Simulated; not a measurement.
# Molecular dynamics of C3H8FNSSi

Input file:

```yaml
crystal:
  periodic: [false, false, false]
  atoms:
    - { symbol: "N", position_ang: [-2.590548, 0.650243, -0.560853] }
    - { symbol: C, position_ang: [-1.853726, -0.147358, 0.531927] }
    - { symbol: F, position_ang: [-1.708679, 0.567858, 1.744634] }
    - { symbol: C, position_ang: [-0.462432, -0.564245, -0.032739] }
    - { symbol: C, position_ang: [0.691808, -0.206503, 0.561652] }
    - { symbol: Si, position_ang: [2.393789, -0.635412, -0.073313] }
    - { symbol: S, position_ang: [3.441469, 1.079811, -0.795151] }
    - { symbol: H, position_ang: [-3.474175, 0.992602, -0.055316] }
    - { symbol: H, position_ang: [-2.024646, 1.560733, -0.620785] }
    - { symbol: H, position_ang: [-2.4855, -1.06984, 0.705801] }
    - { symbol: H, position_ang: [-0.501647, -1.169639, -0.958128] }
    - { symbol: H, position_ang: [0.588339, 0.403893, 1.480015] }
    - { symbol: H, position_ang: [3.200851, -1.183375, 1.008477] }
    - { symbol: H, position_ang: [2.231182, -1.646165, -1.11488] }
    - { symbol: H, position_ang: [2.532214, 1.316598, -1.791842] }
basis:
  gaussian: { orbitals: STO-3G }
hamiltonian:
  xc: pbe
  dispersion: d4
md:
  timestep: 4.0
  n_steps: 40
  ensemble: nvt_langevin
  temperature: 400.0
  initial_velocities: maxwell_boltzmann
  seed: 499543
  friction: 0.02
scf:
  lower_state_search: "off"
```

Command:

```bash
$ dft run input.yaml --threads 1 --pin off --max-ram 2048MiB --backend cpu --events-out ev --progress --plain --runs-dir out
```

It starts from a relaxed structure.

Output, in part (step lines, the closing report, with atoms numbered from 0):

```
md step     0: t =     0.00 fs  T =   373.3 K  F+E_penalty+E_count = -25833.77202012 eV  E_kin = 0.723856 eV  (15 SCF iters)
[... lines left out ...]
Total energy: -25781.72824091 eV, -947.4610373703 hartree
Atom 0 at    -2.111077    -2.269216    -3.071313 Å, force     0.006407     0.005722     0.007769 eV/Å
Atom 1 at    -0.531571     0.090283     0.827455 Å, force     0.442099     0.011834    -1.117710 eV/Å
Atom 2 at    -1.804750     0.347996     0.324837 Å, force     1.765124    -0.530372     0.225095 eV/Å
Atom 3 at     1.729470    -0.485336    -0.578155 Å, force     1.275293     0.474238     0.130579 eV/Å
Atom 4 at     0.620728    -0.256209     0.065821 Å, force    -2.167264     0.432883     0.927552 eV/Å
Atom 5 at     4.774993     0.232743     0.079178 Å, force    -0.250155    -0.852923     1.025876 eV/Å
Atom 6 at     5.339854    -0.698324     1.789702 Å, force    -0.446614     1.306125    -2.246854 eV/Å
Atom 7 at   -73.091995    56.161140    56.006811 Å, force     0.000000    -0.000000    -0.000001 eV/Å
Atom 8 at     7.482779     6.029053    -2.002250 Å, force    -0.001360    -0.003429     0.001339 eV/Å
Atom 9 at   -10.072221   -17.242867     4.170423 Å, force     0.000033     0.000059    -0.000010 eV/Å
Atom 10 at     3.156230   -13.057975   -20.003304 Å, force     0.000010     0.000038     0.000045 eV/Å
Atom 11 at    -1.113338    19.349976    45.310943 Å, force     0.000002    -0.000002    -0.000011 eV/Å
Atom 12 at    13.503567   -11.658339    15.616047 Å, force    -0.000025     0.000060    -0.000066 eV/Å
Atom 13 at     5.643302     1.092145    -0.907138 Å, force    -0.623550    -0.844231     1.046397 eV/Å
Atom 14 at   -88.240119    31.299348  -105.230517 Å, force     0.000000    -0.000002    -0.000000 eV/Å
Dipole moment:     3.722291    -1.200402     0.161469 e Å
```

The steps, from the saved trajectory:

```json
{"time (fs)": "0.0", "T (K)": "373", "potential energy less start (eV)": "0.000"}
{"time (fs)": "4.0", "T (K)": "948", "potential energy less start (eV)": "1.403"}
{"time (fs)": "8.0", "T (K)": "33729", "potential energy less start (eV)": "15.294"}
{"time (fs)": "12.0", "T (K)": "122541", "potential energy less start (eV)": "20.825"}
{"time (fs)": "16.0", "T (K)": "109844", "potential energy less start (eV)": "25.855"}
{"time (fs)": "20.0", "T (K)": "120200", "potential energy less start (eV)": "35.852"}
{"time (fs)": "24.0", "T (K)": "104266", "potential energy less start (eV)": "41.788"}
{"time (fs)": "28.0", "T (K)": "144020", "potential energy less start (eV)": "57.972"}
{"time (fs)": "32.0", "T (K)": "295669", "potential energy less start (eV)": "47.389"}
{"time (fs)": "36.0", "T (K)": "254909", "potential energy less start (eV)": "45.419"}
{"time (fs)": "40.0", "T (K)": "219436", "potential energy less start (eV)": "43.511"}
{"time (fs)": "44.0", "T (K)": "188667", "potential energy less start (eV)": "50.053"}
{"time (fs)": "48.0", "T (K)": "167828", "potential energy less start (eV)": "48.819"}
{"time (fs)": "52.0", "T (K)": "141208", "potential energy less start (eV)": "53.955"}
{"time (fs)": "56.0", "T (K)": "120305", "potential energy less start (eV)": "53.110"}
{"time (fs)": "60.0", "T (K)": "102162", "potential energy less start (eV)": "53.789"}
{"time (fs)": "64.0", "T (K)": "85431", "potential energy less start (eV)": "55.146"}
{"time (fs)": "68.0", "T (K)": "72988", "potential energy less start (eV)": "55.842"}
{"time (fs)": "72.0", "T (K)": "61405", "potential energy less start (eV)": "55.516"}
{"time (fs)": "76.0", "T (K)": "52373", "potential energy less start (eV)": "54.608"}
{"time (fs)": "80.0", "T (K)": "44943", "potential energy less start (eV)": "54.155"}
{"time (fs)": "84.0", "T (K)": "38775", "potential energy less start (eV)": "53.787"}
{"time (fs)": "88.0", "T (K)": "31684", "potential energy less start (eV)": "54.870"}
{"time (fs)": "92.0", "T (K)": "27532", "potential energy less start (eV)": "55.083"}
{"time (fs)": "96.0", "T (K)": "23460", "potential energy less start (eV)": "55.270"}
{"time (fs)": "100.0", "T (K)": "20358", "potential energy less start (eV)": "55.172"}
{"time (fs)": "104.0", "T (K)": "17242", "potential energy less start (eV)": "54.969"}
{"time (fs)": "108.0", "T (K)": "15220", "potential energy less start (eV)": "54.552"}
{"time (fs)": "112.0", "T (K)": "13099", "potential energy less start (eV)": "54.398"}
{"time (fs)": "116.0", "T (K)": "11296", "potential energy less start (eV)": "54.469"}
{"time (fs)": "120.0", "T (K)": "9676", "potential energy less start (eV)": "54.098"}
{"time (fs)": "124.0", "T (K)": "8445", "potential energy less start (eV)": "53.831"}
{"time (fs)": "128.0", "T (K)": "7301", "potential energy less start (eV)": "53.650"}
{"time (fs)": "132.0", "T (K)": "6561", "potential energy less start (eV)": "53.616"}
{"time (fs)": "136.0", "T (K)": "5386", "potential energy less start (eV)": "53.620"}
{"time (fs)": "140.0", "T (K)": "4470", "potential energy less start (eV)": "53.510"}
{"time (fs)": "144.0", "T (K)": "3915", "potential energy less start (eV)": "52.989"}
{"time (fs)": "148.0", "T (K)": "3482", "potential energy less start (eV)": "52.344"}
{"time (fs)": "152.0", "T (K)": "2945", "potential energy less start (eV)": "52.540"}
{"time (fs)": "156.0", "T (K)": "2721", "potential energy less start (eV)": "52.435"}
{"time (fs)": "160.0", "T (K)": "2534", "potential energy less start (eV)": "52.044"}
```

All steps were run. The temperature shot up to 300000 K, far beyond the bath's, so the integration failed: the time step of 4 fs is too long for the fastest motions that this run met, and the later frames carry no physical meaning.

Parted: N1–C2 1.54 → 4.82 Å, N1–H8 1.07 → 109.28 Å, N1–H9 1.07 → 12.73 Å, C2–C4 1.56 → 2.72 Å, C2–H10 1.13 → 20.07 Å, C4–H11 1.11 → 23.18 Å. Joined: C2–C5 2.55 → 1.42 Å. It ends as C3F + H + H + H + H + H + H + H + HSSi + N. Pairs count as bonded within 1.25 times the sum of covalent radii (0.12 Å more for H–H).

Last frame:

```xyz
15
Properties=species:S:1:pos:R:3
N -2.111 -2.269 -3.071
C -0.532 0.090 0.828
F -1.805 0.348 0.325
C 1.730 -0.485 -0.578
C 0.621 -0.256 0.066
Si 4.775 0.233 0.079
S 5.340 -0.698 1.790
H -73.092 56.161 56.007
H 7.483 6.029 -2.002
H -10.072 -17.243 4.170
H 3.156 -13.058 -20.003
H -1.113 19.350 45.311
H 13.504 -11.658 15.616
H 5.643 1.092 -0.907
H -88.240 31.299 -105.231
```

Time of the run: 12 min on 1 thread of Intel(R) Xeon(R) 6975P-C (Granite Rapids) (shared host), peak memory 0.12 GiB.
